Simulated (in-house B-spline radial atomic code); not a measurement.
Successive ionisation energies of americium; each step leads to the configuration of the next row (after the last: [Kr] 4d3/2(4) 4d5/2(1)). Dirac energy differences include first-order Breit, QED and recoil terms. NIST's values go from ground level to ground level; the uncertainty of those that are theory runs from under 0.1 % in few-electron ions to several per cent in heavy many-electron ones. Computed with a B-spline radial code for spherical atoms: Dirac-Hartree-Fock, jj configuration that fills j = l - 1/2 first, finite nuclei.

A number in brackets counts the electrons of a j subshell.

```csv
ion,configuration,ionisation energy (eV),tabulated value (eV),tabulated kind,computed minus tabulated (eV),highest orbital,largest mean radius (bohr)
Am48+,[Kr] 4d10 4f5/2(1),2491.6,2480,tabulated theory,12,4f5/2,0.31207
Am49+,[Kr] 4d10,?,?,tabulated theory,?,?,?
Am50+,[Kr] 4d3/2(4) 4d5/2(5),2948.7,2946,tabulated theory,3,4d5/2,0.30927
Am51+,[Kr] 4d3/2(4) 4d5/2(4),3023.5,3021,tabulated theory,2,4d5/2,0.30803
Am52+,[Kr] 4d3/2(4) 4d5/2(3),?,?,tabulated theory,?,?,?
Am53+,[Kr] 4d3/2(4) 4d5/2(2),3174.8,3178,tabulated theory,-3,4d5/2,0.30558
```

Problem. Fill in the row of Am49+.

Solution. ionisation energy (eV): 2874.6; tabulated value (eV): 2874; computed minus tabulated (eV): 1; highest orbital: 4d5/2; largest mean radius (bohr): 0.31052.

Problem. Fill in the row of Am52+.

Solution. ionisation energy (eV): 3098.8; tabulated value (eV): 3101; computed minus tabulated (eV): -2; highest orbital: 4d5/2; largest mean radius (bohr): 0.3068.

Time and hardware: 7 timed runs behind this took 0.37 to 0.67 s of wall time each (median 0.56 s), on one thread (processor not recorded).
